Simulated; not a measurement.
`N#CCC(F)(F)F` + `[OH][GaH2]` → `FC(F)(F)C[O][GaH2]` + `C#N` at 400 K and 1 bar (substitution at a C–C bond).

Calculated with an electronic-structure code (gas phase, PBE0-D4/def2-TZVP geometries, no zero-point term in ΔE). CBS: MP2 limit from def2 TZ/QZ plus the TZ coupled-cluster correction, frozen cores. This one scheme is used for every species. For Ga outer-core shells are correlated without core-valence functions, which leaves a few kJ/mol of doubt a bond. Scalar relativity is left out up to krypton. One conformer a species, not always the lowest.

```
             species  CCSD(T)/CBS energy (Eh)  H − E (kJ/mol)  S (J/(mol·K))
      `N#CCC(F)(F)F`               -469.42520           165.9          367.6
        `[OH][GaH2]`              -2000.92981            89.0          281.3
`FC(F)(F)C[O][GaH2]`              -2377.01253           198.1          423.6
               `C#N`                -93.32098            56.1          211.9
```

H − E and S are ideal-gas, rigid-rotor, harmonic terms from PBE0-D4/def2-TZVP, for one conformer and one mirror image of each species. 1 Eh = 2625.50 kJ/mol, R = 8.31446 J/(mol·K).

Problem. By hand: ΔE, ΔH, ΔS and ΔG.

Solution. ΔE = (-2377.01253) + (-93.32098) − (-469.42520) − (-2000.92981) = 0.02150 Eh = 56.4 kJ/mol. Δ(H − E) = 198.1 + 56.1 − 165.9 − 89.0 = -0.7, so ΔH = 55.7 kJ/mol. ΔS = 423.6 + 211.9 − 367.6 − 281.3 = -13.4 J/(mol·K). ΔG = 55.7 − 400 × (-13.4)/1000 = 61.1 kJ/mol.

Problem. By hand: the equilibrium constant, and the temperature at which ΔG would vanish if ΔH and ΔS stayed fixed.

Solution. log₁₀ K = −ΔG/(RT ln 10) = -8.0. ΔH and −TΔS have one sign here, so there is no such temperature.

The number of gas molecules stays the same, so ΔS is small and ΔH decides. A doubt of 5 kJ/mol in ΔE shifts log₁₀ K by 0.7 here. Other conformers and mirror images would add mixing entropy, several J/(mol·K) or more a flexible species. Modes under 60 cm⁻¹, often nearly free rotors, make the harmonic entropy too high. These are equilibria of isolated gas molecules and say nothing of rates. Largest T1 diagnostic: 0.015 (customary marks: 0.02 for closed shells, 0.045 for open ones).

Wall-clock times of runs on species here (3 to 11 atoms): PBE0-D4/def2-TZVP relaxation (4 runs), 1.3 s to 2 min each on 2 to 4 threads, plus one NVIDIA H100 GPU for one of the runs; PBE0-D4/def2-TZVP vibrational analysis (4 runs), 3.6 s to 4.6 min each on 2 to 4 threads, plus one NVIDIA H100 GPU for one of the runs. They ran on AMD EPYC 7R13 or Arm Neoverse V2 (where recorded). Some hosts and some GPUs were shared with other jobs. The program was a development build.
